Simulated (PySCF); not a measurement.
PySCF input for GeH8N2Si, SMILES N[SiH2][GeH2][NH2], B3LYP/def2-TZVP. Coordinates come from a PBE-D3(BJ)/def2-SVP optimisation. This is a generated structure with no PubChem entry under its InChIKey; it may be hypothetical. One conformer was computed; it need not be the lowest.

```python
import numpy as np
from pyscf import gto, scf, dft, lo
from pyscf.data import radii
from pyscf.prop.polarizability import rks as pol

mol = gto.M(
    atom='''
    N    -2.61553259    0.28511096    0.05553749
    Si   -1.05860331    1.08910445    0.09509649
    Ge    0.60233273   -0.63098887    0.05664232
    N     2.23655715    0.19721945   -0.31643054
    H    -2.77429976   -0.39528351   -0.69295004
    H    -3.45746644    0.85386597    0.18529344
    H    -0.99801465    1.89482391    1.36435461
    H    -0.74915257    2.05153848   -1.03986784
    H     0.78505364   -1.32980562    1.43175804
    H     0.17955858   -1.74670374   -0.96841727
    H     3.00888073   -0.47650644   -0.39474429
    H     2.20406746    0.71593933   -1.20308073
    ''',
    basis='def2-TZVP',
    charge=0,
    spin=0,
    max_memory=1600,
    verbose=4,
)
mf = dft.RKS(mol, xc='b3lyp').density_fit(auxbasis='def2-universal-jkfit')
mf.grids.level = 3
mf.conv_tol = 1e-10
mf.max_cycle = 100
mf.kernel()
mf.analyze()

# [left out here: the lines that compute and print the populations, bond orders and multipoles]
```

Output:

```
PySCF version 2.14.0

[INPUT] verbose = 4
[INPUT] num. atoms = 12
[INPUT] num. electrons = 68
[INPUT] charge = 0
[INPUT] spin (= nelec alpha-beta = 2S) = 0
[INPUT] symmetry False subgroup None
[INPUT] Mole.unit = angstrom
[INPUT] Symbol           X                Y                Z      unit          X                Y                Z       unit  Magmom
[INPUT]  1 N     -2.615532590000   0.285110960000   0.055537490000 AA   -4.942640264974   0.538781629512   0.104950645746 Bohr   0.0
[INPUT]  2 Si    -1.058603310000   1.089104450000   0.095096490000 AA   -2.000470330458   2.058109131545   0.179706321507 Bohr   0.0
[INPUT]  3 Ge     0.602332730000  -0.630988870000   0.056642320000 AA    1.138243895562  -1.192396151949   0.107038471860 Bohr   0.0
[INPUT]  4 N      2.236557150000   0.197219450000  -0.316430540000 AA    4.226480475438   0.372690746937  -0.597967058048 Bohr   0.0
[INPUT]  5 H     -2.774299760000  -0.395283510000  -0.692950040000 AA   -5.242666733847  -0.746977575457  -1.309485793606 Bohr   0.0
[INPUT]  6 H     -3.457466440000   0.853865970000   0.185293440000 AA   -6.533664656475   1.613572830386   0.350153854279 Bohr   0.0
[INPUT]  7 H     -0.998014650000   1.894823910000   1.364354610000 AA   -1.885974356804   3.580698244178   2.578256549688 Bohr   0.0
[INPUT]  8 H     -0.749152570000   2.051538480000  -1.039867840000 AA   -1.415693182814   3.876845861206  -1.965065423343 Bohr   0.0
[INPUT]  9 H      0.785053640000  -1.329805620000   1.431758040000 AA    1.483536372693  -2.512968420707   2.705630572244 Bohr   0.0
[INPUT] 10 H      0.179558580000  -1.746703740000  -0.968417270000 AA    0.339316539516  -3.300791689353  -1.830043414599 Bohr   0.0
[INPUT] 11 H      3.008880730000  -0.476506440000  -0.394744290000 AA    5.685960521181  -0.900466668191  -0.745958597336 Bohr   0.0
[INPUT] 12 H      2.204067460000   0.715939330000  -1.203080730000 AA    4.165083859466   1.352929255505  -2.273493085442 Bohr   0.0

nuclear repulsion = 357.73943097336
[...]
MO #144 energy= 2.49289901026728   occ= 0
MO #145 energy= 2.53021209800715   occ= 0
MO #146 energy= 2.54465081654052   occ= 0
MO #147 energy= 2.56054779688692   occ= 0
MO #148 energy= 2.62446132011726   occ= 0
MO #149 energy= 2.67010970452338   occ= 0
MO #150 energy= 2.69521187278603   occ= 0
MO #151 energy= 2.74073909754535   occ= 0
MO #152 energy= 2.76691748474592   occ= 0
MO #153 energy= 2.81906091922123   occ= 0
MO #154 energy= 2.8344323162194    occ= 0
MO #155 energy= 2.85419697060322   occ= 0
MO #156 energy= 2.92127991681139   occ= 0
MO #157 energy= 3.00619241242178   occ= 0
MO #158 energy= 3.11207053066349   occ= 0
MO #159 energy= 3.13698987293779   occ= 0
MO #160 energy= 3.2496768986809    occ= 0
MO #161 energy= 3.2568805960387    occ= 0
MO #162 energy= 4.0486377683706    occ= 0
MO #163 energy= 4.07079346753578   occ= 0
MO #164 energy= 4.10632251134878   occ= 0
MO #165 energy= 4.12038691545075   occ= 0
MO #166 energy= 4.24335229550699   occ= 0
MO #167 energy= 4.26707496546241   occ= 0
MO #168 energy= 4.29555374403631   occ= 0
MO #169 energy= 4.30924092468492   occ= 0
MO #170 energy= 4.3278673739095    occ= 0
MO #171 energy= 4.35782193409774   occ= 0
MO #172 energy= 4.39439917579971   occ= 0
MO #173 energy= 4.4238829970997    occ= 0
MO #174 energy= 4.66168582887418   occ= 0
MO #175 energy= 4.69646954889708   occ= 0
MO #176 energy= 4.7173070205052    occ= 0
MO #177 energy= 4.71843075113078   occ= 0
MO #178 energy= 4.758284223969     occ= 0
MO #179 energy= 4.81814244614214   occ= 0
MO #180 energy= 4.8233564829018    occ= 0
MO #181 energy= 4.93560496277281   occ= 0
MO #182 energy= 4.96707535692933   occ= 0
MO #183 energy= 5.01209314176744   occ= 0
MO #184 energy= 5.020194689331     occ= 0
MO #185 energy= 5.2804559868488    occ= 0
MO #186 energy= 5.32611681049033   occ= 0
MO #187 energy= 5.56488852730213   occ= 0
MO #188 energy= 5.60251096585685   occ= 0
MO #189 energy= 5.97221888920413   occ= 0
MO #190 energy= 6.14582651606606   occ= 0
MO #191 energy= 6.3223535278426    occ= 0
MO #192 energy= 6.5587111328584    occ= 0
MO #193 energy= 10.8850704365814   occ= 0
MO #194 energy= 31.6552034463821   occ= 0
MO #195 energy= 31.6853827204826   occ= 0
 ** Mulliken pop on meta-lowdin orthogonal AOs  **
 ** Mulliken pop  **
pop of  0 N 1s            1.99991
pop of  0 N 2s            1.35793
pop of  0 N 3s            0.00259
pop of  0 N 4s            0.00173
pop of  0 N 5s            0.00012
pop of  0 N 2px           1.30645
pop of  0 N 2py           1.42137
pop of  0 N 2pz           1.58934
pop of  0 N 3px           0.00158
pop of  0 N 3py           0.01064
pop of  0 N 3pz           0.01826
pop of  0 N 4px           0.00060
pop of  0 N 4py           0.00109
pop of  0 N 4pz           0.00104
pop of  0 N 3dxy          0.00184
pop of  0 N 3dyz          0.00229
pop of  0 N 3dz^2         0.00226
pop of  0 N 3dxz          0.00032
pop of  0 N 3dx2-y2       0.00046
pop of  0 N 4dxy          0.00015
pop of  0 N 4dyz          0.00010
pop of  0 N 4dz^2         0.00016
pop of  0 N 4dxz          0.00017
pop of  0 N 4dx2-y2       0.00027
pop of  0 N 4f-3          0.00057
pop of  0 N 4f-2          0.00015
pop of  0 N 4f-1          0.00057
pop of  0 N 4f+0          0.00014
pop of  0 N 4f+1          0.00018
pop of  0 N 4f+2          0.00021
pop of  0 N 4f+3          0.00006
pop of  1 Si 1s           1.99999
pop of  1 Si 2s           1.99965
pop of  1 Si 3s           1.06993
pop of  1 Si 4s           0.00335
pop of  1 Si 5s           0.00026
pop of  1 Si 2px          1.99985
pop of  1 Si 2py          1.99985
pop of  1 Si 2pz          1.99985
pop of  1 Si 3px          0.63471
pop of  1 Si 3py          0.81691
pop of  1 Si 3pz          0.85197
pop of  1 Si 4px          0.00795
pop of  1 Si 4py          0.00865
pop of  1 Si 4pz          0.00879
pop of  1 Si 5px          0.00112
pop of  1 Si 5py          0.00047
pop of  1 Si 5pz          0.00052
pop of  1 Si 6px          0.00013
pop of  1 Si 6py          0.00007
pop of  1 Si 6pz          0.00007
pop of  1 Si 3dxy         0.01321
pop of  1 Si 3dyz         0.00901
pop of  1 Si 3dz^2        0.00700
pop of  1 Si 3dxz         0.01002
pop of  1 Si 3dx2-y2      0.00402
pop of  1 Si 4dxy         0.00139
pop of  1 Si 4dyz         0.00298
pop of  1 Si 4dz^2        0.00107
pop of  1 Si 4dxz         0.00036
pop of  1 Si 4dx2-y2      0.00157
pop of  1 Si 4f-3         0.00077
pop of  1 Si 4f-2         0.00037
pop of  1 Si 4f-1         0.00127
pop of  1 Si 4f+0         0.00027
pop of  1 Si 4f+1         0.00013
pop of  1 Si 4f+2         0.00019
pop of  1 Si 4f+3         0.00044
pop of  2 Ge 1s           1.99998
pop of  2 Ge 2s           1.99968
pop of  2 Ge 3s           1.99896
pop of  2 Ge 4s           1.17042
pop of  2 Ge 5s           0.00291
pop of  2 Ge 6s           0.00116
pop of  2 Ge 2px          1.99995
pop of  2 Ge 2py          1.99995
pop of  2 Ge 2pz          1.99995
pop of  2 Ge 3px          1.99979
pop of  2 Ge 3py          1.99981
pop of  2 Ge 3pz          1.99982
pop of  2 Ge 4px          0.69067
pop of  2 Ge 4py          0.85345
pop of  2 Ge 4pz          0.85745
pop of  2 Ge 5px          0.00668
pop of  2 Ge 5py          0.00738
pop of  2 Ge 5pz          0.00671
pop of  2 Ge 6px          0.00022
pop of  2 Ge 6py          0.00020
pop of  2 Ge 6pz          0.00014
pop of  2 Ge 3dxy         1.99915
pop of  2 Ge 3dyz         1.99905
pop of  2 Ge 3dz^2        1.99918
pop of  2 Ge 3dxz         1.99938
pop of  2 Ge 3dx2-y2      1.99922
pop of  2 Ge 4dxy         0.00590
pop of  2 Ge 4dyz         0.00349
pop of  2 Ge 4dz^2        0.00348
pop of  2 Ge 4dxz         0.00385
pop of  2 Ge 4dx2-y2      0.00145
pop of  2 Ge 5dxy         0.00309
pop of  2 Ge 5dyz         0.00086
pop of  2 Ge 5dz^2        0.00163
pop of  2 Ge 5dxz         0.00254
pop of  2 Ge 5dx2-y2      0.00045
pop of  2 Ge 6dxy         0.00031
pop of  2 Ge 6dyz         0.00059
pop of  2 Ge 6dz^2        0.00050
pop of  2 Ge 6dxz         0.00100
pop of  2 Ge 6dx2-y2      0.00066
pop of  2 Ge 4f-3         0.00057
pop of  2 Ge 4f-2         0.00041
pop of  2 Ge 4f-1         0.00089
pop of  2 Ge 4f+0         0.00037
pop of  2 Ge 4f+1         0.00016
pop of  2 Ge 4f+2         0.00018
pop of  2 Ge 4f+3         0.00071
pop of  3 N 1s            1.99991
pop of  3 N 2s            1.41386
pop of  3 N 3s            0.00412
pop of  3 N 4s            0.00136
pop of  3 N 5s            0.00009
pop of  3 N 2px           1.29110
pop of  3 N 2py           1.43476
pop of  3 N 2pz           1.50132
pop of  3 N 3px           0.00364
pop of  3 N 3py           0.01215
pop of  3 N 3pz           0.01270
pop of  3 N 4px           0.00045
pop of  3 N 4py           0.00112
pop of  3 N 4pz           0.00101
pop of  3 N 3dxy          0.00181
pop of  3 N 3dyz          0.00210
pop of  3 N 3dz^2         0.00257
pop of  3 N 3dxz          0.00078
pop of  3 N 3dx2-y2       0.00058
pop of  3 N 4dxy          0.00006
pop of  3 N 4dyz          0.00015
pop of  3 N 4dz^2         0.00010
pop of  3 N 4dxz          0.00008
pop of  3 N 4dx2-y2       0.00017
pop of  3 N 4f-3          0.00033
pop of  3 N 4f-2          0.00009
pop of  3 N 4f-1          0.00062
pop of  3 N 4f+0          0.00005
pop of  3 N 4f+1          0.00006
pop of  3 N 4f+2          0.00011
pop of  3 N 4f+3          0.00009
pop of  4 H 1s            0.75976
pop of  4 H 2s            0.00505
pop of  4 H 3s            0.00368
pop of  4 H 2px           0.00019
pop of  4 H 2py           0.00100
pop of  4 H 2pz           0.00131
pop of  5 H 1s            0.75879
pop of  5 H 2s            0.00502
pop of  5 H 3s            0.00369
pop of  5 H 2px           0.00052
pop of  5 H 2py           0.00078
pop of  5 H 2pz           0.00110
pop of  6 H 1s            1.09146
pop of  6 H 2s            0.00291
pop of  6 H 3s            0.00067
pop of  6 H 2px           0.00010
pop of  6 H 2py           0.00106
pop of  6 H 2pz           0.00265
pop of  7 H 1s            1.12589
pop of  7 H 2s            0.00326
pop of  7 H 3s            0.00204
pop of  7 H 2px           0.00019
pop of  7 H 2py           0.00165
pop of  7 H 2pz           0.00237
pop of  8 H 1s            1.06013
pop of  8 H 2s            0.00276
pop of  8 H 3s            0.00046
pop of  8 H 2px           0.00009
pop of  8 H 2py           0.00044
pop of  8 H 2pz           0.00165
pop of  9 H 1s            1.09434
pop of  9 H 2s            0.00323
pop of  9 H 3s            0.00135
pop of  9 H 2px           0.00017
pop of  9 H 2py           0.00113
pop of  9 H 2pz           0.00100
pop of  10 H 1s           0.77056
pop of  10 H 2s           0.00502
pop of  10 H 3s           0.00346
pop of  10 H 2px          0.00078
pop of  10 H 2py          0.00100
pop of  10 H 2pz          0.00097
pop of  11 H 1s           0.77269
pop of  11 H 2s           0.00495
pop of  11 H 3s           0.00345
pop of  11 H 2px          0.00044
pop of  11 H 2py          0.00120
pop of  11 H 2pz          0.00117
 [note: PySCF takes these on meta-Lowdin orbitals]
 ** Mulliken atomic charges  **
charge of    0N =     -0.72256
charge of    1Si =      0.54186
charge of    2Ge =      0.37565
charge of    3N =     -0.68735
charge of    4H =      0.22902
charge of    5H =      0.23009
charge of    6H =     -0.09886
charge of    7H =     -0.13539
charge of    8H =     -0.06554
charge of    9H =     -0.10121
charge of   10H =      0.21821
charge of   11H =      0.21610
Dipole moment(X, Y, Z, Debye): -1.00077, -0.25958, -1.72218
Mulliken charges [-0.6136  0.3072  0.2525 -0.621   0.2276  0.2269 -0.0508 -0.082  -0.0278
 -0.0588  0.2202  0.2198] spin [0. 0. 0. 0. 0. 0. 0. 0. 0. 0. 0. 0.]
lowdin charges [-0.3043  0.0546  0.2537 -0.3919  0.1572  0.1567 -0.0377 -0.0538 -0.0588
 -0.0735  0.1486  0.1491] spin [0. 0. 0. 0. 0. 0. 0. 0. 0. 0. 0. 0.]
meta_lowdin charges [-0.7226  0.5419  0.3756 -0.6874  0.229   0.2301 -0.0989 -0.1354 -0.0655
 -0.1012  0.2182  0.2161] spin [0. 0. 0. 0. 0. 0. 0. 0. 0. 0. 0. 0.]
IAO charges [-0.8418  0.6587  0.4715 -0.7933  0.2609  0.262  -0.127  -0.1683 -0.0904
 -0.1292  0.2493  0.2476] spin [0. 0. 0. 0. 0. 0. 0. 0. 0. 0. 0. 0.]
bond order N1-Si2: Mayer 1.109, Wiberg (Lowdin) 1.535
bond order Si2-Ge3: Mayer 0.936, Wiberg (Lowdin) 1.102
bond order Ge3-N4: Mayer 1.005, Wiberg (Lowdin) 1.392
bond order N1-H5: Mayer 0.920, Wiberg (Lowdin) 0.956
bond order N1-H6: Mayer 0.920, Wiberg (Lowdin) 0.956
bond order Si2-H7: Mayer 0.940, Wiberg (Lowdin) 0.933
bond order Si2-H8: Mayer 0.900, Wiberg (Lowdin) 0.932
bond order Ge3-H9: Mayer 0.931, Wiberg (Lowdin) 0.935
bond order Ge3-H10: Mayer 0.889, Wiberg (Lowdin) 0.928
bond order N4-H11: Mayer 0.927, Wiberg (Lowdin) 0.975
bond order N4-H12: Mayer 0.924, Wiberg (Lowdin) 0.974
dipole / D [-1.0008 -0.2596 -1.7222] traceless quadrupole (Buckingham) / D A [[ 7.6172 -5.2071 -1.0087]
 [-5.2071 -4.7737  0.0864]
 [-1.0087  0.0864 -2.8435]]
ESP charges [-1.0032  0.4479  0.402  -0.9412  0.3764  0.3997 -0.0712 -0.1237 -0.0657
 -0.1246  0.3659  0.3376]
Isotropic polarizability 76.8631833382
Polarizability anisotropy 16.8048171848
 [note: in bohr^3; this anisotropy is formed from the diagonal elements only and depends on the axes. The off-diagonal elements (xy -5.22, xz -1.24, yz -0.08) make the rotation-invariant anisotropy larger]
```

Self-consistency was reached.
